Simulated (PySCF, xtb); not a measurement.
CH7BOP2, SMILES COB(P)P.

GFN2-xTB run with xtb at its own geometry gives an orbital gap of 3.75 eV and a dipole moment of 3.29 D.

Geometry optimised at B3LYP-D3(BJ)/def2-SVP. The structure was generated by enumeration, and PubChem lists no compound with its InChIKey, so it may never have been made. One conformer was computed; it need not be the lowest.

**Question.** What does PBE/def2-TZVP run with PySCF give? (An estimate is asked for; the answer gives what the named calculation found.)

**Answer.** gap 4.12 eV (levels -5.75 and -1.64 eV), dipole 2.18 D.
